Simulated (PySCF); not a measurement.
PySCF was given this input:
```python
from pyscf import gto, scf, dft

mol = gto.M(
    atom='''
C    -1.488617   -1.021008    0.252704
C    -0.228163   -0.264756    0.043276
Br   -0.430521    1.632557   -0.007827
C     0.998626   -0.741758   -0.109647
Cl    1.349892   -2.426057   -0.088476
H    -1.950816   -0.727350    1.195301
H    -1.287178   -2.088992    0.269130
H    -2.196367   -0.800455   -0.546544
H     1.863343   -0.114589   -0.257869
''',
    basis='sto-3g',
    charge=0,
    spin=0,
    verbose=4,
    max_memory=1800,
)

mf = dft.RKS(mol)
mf.xc = 'pbe0'
mf = mf.density_fit(auxbasis='def2-universal-jkfit')
mf.kernel()
```

Task: Give the dipole moment at the level DF-PBE0/STO-3G in PySCF.

Result: 1.01 D

Task: Give the total energy at the level DF-PBE0/STO-3G.

Result: -3116.0078 Eh

Task: Predict the number of basis functions from DF-PBE0/STO-3G.

Result: 46

Task: Predict the HOMO-LUMO gap from DF-PBE0/STO-3G.

Result: 7.68 eV
